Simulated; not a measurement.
A set of 12 reactions (substitution), with CCSD(T)/CBS values in kJ/mol:

```json
{"reaction": "`Cc1cccc(C)c1` + NH₃ → `Cc1cccc(N)c1` + CH₄", "ΔE": "9.8"}
{"reaction": "`FC(F)(F)[Si](F)(F)F` + `C=CCS` → `C=CCSC(F)(F)F` + `F[SiH](F)F`", "ΔE": "-6.5"}
{"reaction": "`CC[SiH](F)F` + `B1CN1` → `CN1BC1` + `C[SiH](F)F`", "ΔE": "0.9"}
{"reaction": "`CC[SiH](F)F` + HCl → `CCCl` + `F[SiH2]F`", "ΔE": "61.5"}
{"reaction": "`Cc1cccc(C)c1` + `C=C(N)O` → `C=C(O)NC` + `Cc1ccccc1`", "ΔE": "32.6"}
{"reaction": "`C[NH][Ti]([F])([F])[F]` + `[NH2][AlH][OH]` → `C[O][AlH][NH2]` + `[NH2][Ti]([F])([F])[F]`", "ΔE": "36.0"}
{"reaction": "`CC[SiH](F)F` + `[SiH3][AsH2]` → `CC[AsH][SiH3]` + `F[SiH2]F`", "ΔE": "37.8"}
{"reaction": "`Cc1cccc(C)c1` + `[OH][In]([F])[SH]` → `C[O][In]([F])[SH]` + `Cc1ccccc1`", "ΔE": "72.9"}
{"reaction": "`FC(F)(F)[Si](F)(F)F` + `[OH][SnH]([F])[F]` → `[F][SnH]([F])[O]C(F)(F)F` + `F[SiH](F)F`", "ΔE": "-24.9"}
{"reaction": "`Cc1cccc(C)c1` + `C=C(O)Cl` → `C=C(Cl)OC` + `Cc1ccccc1`", "ΔE": "51.8"}
{"reaction": "`CC[SiH](F)F` + `BO` → `BOC[SiH](F)F` + CH₄", "ΔE": "58.9"}
{"reaction": "`O=C[NH][GeH2][OH]` + `COCO` → `COCOC=O` + `[NH2][GeH2][OH]`", "ΔE": "21.3"}
```

Calculated with an electronic-structure code (gas phase, PBE0-D4/def2-TZVP geometries, no zero-point term in ΔE). CCSD(T)/CBS is the MP2 limit (def2-TZVPP, def2-QZVPP) plus CCSD(T) − MP2 in def2-TZVPP, frozen cores. This one scheme is used for every species. Functionals use def2-TZVPP. B3LYP here is the variant with VWN-RPA as its local correlation; programs differ in this. def2 core potentials past Kr. For As, Ge, In, Sn, Ti outer-core shells are correlated without core-valence functions, which leaves a few kJ/mol of doubt a bond. Scalar relativity is left out up to krypton. Each species was taken in one conformer, which may not be the lowest.

Question: Give the mean, mean absolute and largest difference (level minus CCSD(T)/CBS, kJ/mol) for: PBE-D4, r2SCAN-D4, B3LYP-D4, ωB97X-V, r2SCAN, B3LYP, MP2/def2-TZVPP, SCS-MP2/def2-TZVPP, CCSD/def2-TZVPP, CCSD(T)/def2-TZVPP, HF/def2-QZVPP, SCS-MP2/def2-QZVPP, HF/CBS(def2), CCSD/CBS(def2). (An estimate is asked.)

Answer: Computed: 
| level | mean | mean absolute | largest |
| --- | --- | --- | --- |
| PBE-D4 | -0.4 | 4.4 | -13.5 |
| r2SCAN-D4 | -1.4 | 3.4 | -13.9 |
| B3LYP-D4 | -2.5 | 5.3 | -10.8 |
| ωB97X-V | -2.5 | 3.5 | -8.4 |
| r2SCAN | -1.6 | 3.6 | -14.3 |
| B3LYP | -3.7 | 6.8 | -12.3 |
| MP2/def2-TZVPP | 1.2 | 3.3 | 7.2 |
| SCS-MP2/def2-TZVPP | -1.4 | 1.9 | -6.6 |
| CCSD/def2-TZVPP | -0.9 | 2.1 | -6.7 |
| CCSD(T)/def2-TZVPP | -0.8 | 1.6 | -4.9 |
| HF/def2-QZVPP | -8.0 | 10.0 | -27.4 |
| SCS-MP2/def2-QZVPP | -0.9 | 1.5 | -5.7 |
| HF/CBS(def2) | -8.1 | 10.1 | -27.5 |
| CCSD/CBS(def2) | -0.1 | 1.1 | -3.0 |

The largest T1 diagnostic in the set is 0.024, for `[NH2][Ti]([F])([F])[F]` (customary mark 0.02).

CCSD(T)/CBS is a level of theory with its own doubt, and the functionals carry their triple-zeta basis error, so these figures describe this set and don't rank the functionals.

Wall-clock times of runs on species here (2 to 18 atoms): PBE-D4/def2-TZVPP single point (36 runs), 0.25 to 14 s each on 2 to 4 threads, plus one NVIDIA H100 GPU for 5 of the runs; B3LYP-D4/def2-TZVPP single point (36 runs), 0.25 to 11 s each on 2 to 4 threads, plus one NVIDIA H100 GPU for 5 of the runs; wB97X-V/def2-TZVPP single point (36 runs), 0.6 to 15 s each on 2 to 4 threads, plus one NVIDIA H100 GPU for 5 of the runs; CCSD(T)/def2-QZVPP single point (10 runs), 0.95 s to 8.6 min each on 2 to 4 threads, plus one NVIDIA H100 GPU for 4 of the runs; PBE0-D4/def2-TZVP relaxation (36 runs), 0.65 s to 1.8 min each on 2 to 4 threads, plus one NVIDIA H100 GPU for 5 of the runs; PBE0-D4/def2-TZVP vibrational analysis (27 runs), 1.5 s to 3.7 min each on 2 to 4 threads, plus one NVIDIA H100 GPU for one of the runs. They ran on various AMD EPYC, Arm Neoverse and Intel Xeon processors (where recorded). Some hosts and some GPUs were shared, and the program was a development build.
